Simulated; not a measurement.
Results of a calculation; reference values are marked as such.
Removal energies from the mendelevium ion Md9+, [Hg] 5f(5/2: 6, 7/2: 1) 6p(1/2: 2, 3/2: 3), by Delta-SCF beside the eigenvalue of the level emptied. Level of theory: Dirac Kohn-Sham, relativistic LDA (MacDonald-Vosko exchange, VWN5 correlation), spin-unpolarised, spherical densities, finite nucleus; Fermi nuclear charge, rms radius of each element as measured or else 0.836 A^(1/3) + 0.57 fm (a radial shooting solver on a logarithmic mesh with Libxc functionals). Sub-shells are occupied by j as written (lower j first in brackets).

[
 {"removed from": "6p3/2", "final configuration": "[Hg] 5f(5/2: 6, 7/2: 1) 6p(1/2: 2, 3/2: 2)", "Delta-SCF (eV)": "153.91", "-eigenvalue (eV)": "145.78"},
 {"removed from": "5f7/2", "final configuration": "[Hg] 5f(5/2: 6, 7/2: 0) 6p(1/2: 2, 3/2: 3)", "Delta-SCF (eV)": "159.44", "-eigenvalue (eV)": "148.21"},
 {"removed from": "5f5/2", "final configuration": "[Hg] 5f(5/2: 5, 7/2: 1) 6p(1/2: 2, 3/2: 3)", "Delta-SCF (eV)": "162.51", "-eigenvalue (eV)": "151.15"},
 {"removed from": "6p1/2", "final configuration": "[Hg] 5f(5/2: 6, 7/2: 1) 6p(1/2: 1, 3/2: 3)", "Delta-SCF (eV)": "178.36", "-eigenvalue (eV)": "169.31"}
]

Run times: 5 timed runs behind this needed 0.14 to 0.16 s of wall time each (median 0.14 s), on one thread (processor not recorded).
